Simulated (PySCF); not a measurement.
Ligand exchange on a metal centre used in film growth or etching (M(amd)X3, M = Zr). Gas-phase values, no solvent. One relaxed conformer stands for each flexible species; it need not be the lowest.

The HOMO from two functionals at the same geometries (BP86-D3(BJ)/def2-SVP), both in PySCF: PBE-D3(BJ)/def2-TZVP and B3LYP-D3(BJ)/def2-TZVP. B3LYP has the VWN-RPA correlation part, as in Gaussian. 

```json
[
 {"species": "X = Cl", "B3LYP-D3(BJ)/def2-TZVP (eV)": "-7.62"},
 {"species": "X = F ([Zr(formamidinato)(F)3])", "B3LYP-D3(BJ)/def2-TZVP (eV)": "-7.48"},
 {"species": "X = Br ([Zr(formamidinato)(Br)3])", "B3LYP-D3(BJ)/def2-TZVP (eV)": "-7.59"},
 {"species": "X = OH ([Zr(formamidinato)(OH)3])", "B3LYP-D3(BJ)/def2-TZVP (eV)": "-6.52"},
 {"species": "X = NH2", "B3LYP-D3(BJ)/def2-TZVP (eV)": "-6.17"},
 {"species": "X = H ([Zr(formamidinato)(H)3])", "B3LYP-D3(BJ)/def2-TZVP (eV)": "-7.03"}
]
```

Q: What does PBE-D3(BJ)/def2-TZVP give for each?

A: 
- X = Cl: -6.58
- X = F ([Zr(formamidinato)(F)3]): -6.40
- X = Br ([Zr(formamidinato)(Br)3]): -6.56
- X = OH ([Zr(formamidinato)(OH)3]): -5.48
- X = NH2: -5.10
- X = H ([Zr(formamidinato)(H)3]): -5.95
Over these rows, drawn at random from the members with no instability flagged (it was tested for open shells, ions and some series alone), PBE minus B3LYP-D3(BJ): mean +1.05 eV, from +1.03 eV to +1.08 eV.
